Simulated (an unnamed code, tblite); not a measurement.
Cost and result up the ladder for [CuMe4]- (C4H12Cu⁻) (17 atoms). Charge -1, multiplicity 1. Geometry: PBE-D4/def2-SVPD.

```xyz
17

Cu    0.000    0.000    0.000
C     1.960    0.263    0.284
H     2.464    0.825   -0.530
H     2.435   -0.738    0.381
H     2.113    0.801    1.245
C    -0.131   -0.931    1.763
H    -0.831   -0.357    2.408
H     0.841   -1.039    2.290
H    -0.571   -1.939    1.604
C    -1.960   -0.264   -0.285
H    -2.099   -0.872   -1.206
H    -2.433    0.727   -0.462
H    -2.476   -0.766    0.561
C     0.130    0.932   -1.763
H     0.496    1.967   -1.582
H    -0.828    0.979   -2.321
H     0.889    0.412   -2.387
```

The unnamed code on 4 threads of Intel Xeon 6975P-C on a shared host; xTB runs through tblite. Times are rough, summed over both states, and most runs start from the orbitals of an earlier one. ωB97X-V/def2-TZVPD serves as the yardstick here, not as an exact answer. The other state is a triplet at its own geometry.

The xTB rows come from tblite. B3LYP takes the VWN-RPA correlation.

Run but left out: HF/STO-3G (singlet: restricted singlet, unstable in another Hartree–Fock run and untested here); HF/def2-TZVPD, MP2/def2-TZVPD (singlet: restricted singlet, unstable towards broken spin symmetry).

xTB has no spin-polarisation term.

```csv
level,functions,wall time,triplet − singlet (eV),difference from ωB97X-V/def2-TZVPD (eV),remarks
GFN2-xTB,37,–,2.06,0.32,–
GFN1-xTB,49,–,1.64,-0.10,–
PBE-D4/def2-TZVPD,304,6.4 s,1.81,0.08,HOMO above zero (triplet)
r2SCAN-D4/def2-TZVPD,304,12 s,1.71,-0.03,HOMO above zero (triplet)
PBE0-D4/def2-TZVPD,304,12 s,1.72,-0.02,–
B3LYP-D4/def2-TZVPD (with forces),304,15 s,1.66,-0.08,–
ωB97X-V/def2-TZVPD,304,27 s,1.74,0.00,–
```
